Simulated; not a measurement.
Values are calculated unless marked as measured or tabulated.
Effect of the nuclear size on neutral protactinium, [Rn] 5f2 6d1 7s2. Level of theory: Dirac Kohn-Sham, PBE, spin-unpolarised, spherical densities, finite nucleus; open shells are shared between the two j in proportion to 2j + 1; Fermi nuclear charge, rms radius 5.6995 fm (a radial shooting solver on a logarithmic mesh with Libxc functionals). The rms radius is varied about that value; shifts are against it.

rms radius (fm)  total energy shift (eV)  density at nucleus (e/bohr^3)  1s1/2 shift (meV)  2s1/2 shift (meV)  6s1/2 shift (meV)  6p1/2 shift (meV)  7s1/2 shift (meV)  5f7/2 shift (meV)  7p1/2 (empty) shift (meV)
4.9472                             -80.2                      6.188e+06             -31200              -5190              -14.6              0.916              -1.09               2.48                      0.490
5.1979                             -54.1                      6.021e+06             -21000              -3500              -9.84              0.617             -0.736               1.67                      0.330
5.6995                                 0                      5.723e+06              0.000              0.000              0.000              0.000              0.000              0.000                      0.000
6.0301                              36.8                      5.548e+06              14300               2380               6.70             -0.419              0.501              -1.14                     -0.225
6.3036                              68.0                      5.413e+06              26400               4400               12.4             -0.772              0.926              -2.11                     -0.415

Slopes of the eigenvalues against <r^2> in GHz/fm^2, as finite differences over the two radii next to the reference (eigenvalue slopes, not the field-shift constants of lines): 1s1/2 914000, 2s1/2 152000, 6s1/2 428, 6p1/2 -26.8, 7s1/2 32.0, 5f7/2 -72.9, 7p1/2 (empty) -14.4.

Run times: 5 timed runs behind this needed 0.31 to 0.32 s of wall time each (median 0.31 s), on one thread (processor not recorded).
